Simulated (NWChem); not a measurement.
```tsv
	SMILES	formula	geometry optimised at
A	FB(Br)Br	BBr2F	PBE0/def2-SVP
B	Cl[SeH]	HSeCl	PBE0/def2-SVP
C	Cl[Se]Br	SeBrCl	PBE0/def2-SVP
D	Cl[Se]I	SeICl	PBE0/def2-SVP
```

### Question
Rank by vertical ionisation energy (ΔSCF), lowest first, as NWChem gives it at PBE/def2-SVP; def2 core potentials past Kr.

### Answer
D (8.54 eV), C (8.81 eV), B (9.27 eV), A (10.42 eV)
